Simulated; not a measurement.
Excited configurations of the einsteinium ion Es78+: one electron is placed in a higher orbital outside [Ar] 3d2. The ground configuration is [Ar] 3d3. Calculated with a radial shooting solver on a logarithmic mesh with Libxc functionals: scalar-relativistic Kohn-Sham, PBE, spin-polarised, spherical densities, finite nucleus; open shells are filled with parallel spins first (spin-orbit coupling, left out, can overturn this in heavy ions); Fermi nuclear charge, rms radius 5.85 fm (estimated from 0.836 A^(1/3) + 0.57 fm). Excitation = E - E(ground); binding = E(ion) - E, where the ion is the core of charge +79; n* = 79/sqrt(2 binding) in atomic units. These energies are relativistic, and a one-electron ion of charge +79 with no core already has n* below n in this formula (scalar-relativistic equation, point nucleus: 4p 3.920, 4d 3.964, 4f 3.984, 5p 4.913, 5d 4.958, 6p 5.909, 7s 6.835, 7p 6.906).

| outer orbital | excitation (eV) | binding (eV) | n* | eigenvalue (eV) | <r> (bohr) |
|---|---|---|---|---|---|
| 4p | 4347.2 | 6108.0 | 3.729 | -6068.8 | 0.2522 |
| 4d | 4735.4 | 5719.7 | 3.853 | -5677.2 | 0.2443 |
| 4f | 4975.4 | 5479.8 | 3.936 | -5428.4 | 0.2167 |
| 5p | 6647.9 | 3807.2 | 4.723 | -3786.5 | 0.4117 |
| 5d | 6840.1 | 3615.1 | 4.846 | -3593.5 | 0.4087 |
| 6p | 7857.8 | 2597.4 | 5.718 | -2584.2 | 0.6090 |
| 7s | 8474.3 | 1980.8 | 6.547 | -1970.7 | 0.8147 |
| 7p | 8570.7 | 1884.5 | 6.713 | -1874.7 | 0.8439 |

The Delta-SCF ionisation energy is 10455.2 eV (NIST Atomic Spectra Database: 10590 eV, theoretical). Self-interaction in the functional shifts the binding energies and quantum defects, so they are the method's values and not measured ones. Open shells are spherical and high-spin; term and fine-structure splittings are not resolved. Spin-orbit splitting is averaged out at the scalar-relativistic level.

Run times: 10 timed runs behind this needed 0.13 to 0.15 s of wall time each (median 0.14 s), on one thread (processor not recorded).
